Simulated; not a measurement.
All-electron atom: Og in [Rn] 5f14 6d10 7s2 7p6 (a chosen configuration; the ground configuration is not known). All-electron calculation, scalar-relativistic Kohn-Sham, BP86, spin-polarised, spherical densities, finite nucleus; Fermi nuclear charge, rms radius 6.14 fm (estimated from 0.836 A^(1/3) + 0.57 fm). Program: a radial shooting solver on a logarithmic mesh with Libxc functionals.

Radial electron density D(r) = 4 pi r^2 rho(r):

r (bohr)  D(r) (e/bohr)
0.001509          130.4
0.001757          143.8
0.002062          157.6
0.002419          170.3
0.002839          181.3
0.003305          189.2
0.003879          194.1
0.004552          194.9
0.005299          191.7
0.006219          184.5
0.007298          174.8
0.008564          164.9
0.00997           158.4
0.0117            157.9
0.01373           166.5
0.01598           183.7
0.01876           208.5
0.02201           233.6
0.02583           250.0
0.03007           251.1
0.03529           236.3
0.04141           213.8
0.04821           199.5
0.05657           204.2
0.06639           227.4
0.07791           250.0
0.0907            249.2
0.1064            220.5
0.1249            186.1
0.1454            175.7
0.1706            190.5
0.2002            200.1
0.235             175.4
0.2736            129.6
0.321             92.96
0.3767            85.10
0.4386            88.77
0.5147            82.74
0.604             65.09
0.7088            47.41
0.8251            36.30
0.9683            28.53
1.136             21.75
1.323             15.83
1.552             10.94
1.822             7.649
2.138             5.456
2.489             3.898
2.921             2.556
3.427             1.493
3.99             0.7773
4.682            0.3260
5.495            0.1096
6.448           0.02880
7.507          0.006396
8.809         0.0009960

D(r) has 5 maxima, at r = 0.00434, 0.0282, 0.0837, 0.195, 0.446 bohr, and minima at 0.0110, 0.0506, 0.142, 0.365 bohr, inside which lie 1.76, 10.38, 30.18, 62.70 electrons.

Timing: the calculation behind this took 0.36 s (wall time) on one thread (processor not recorded).
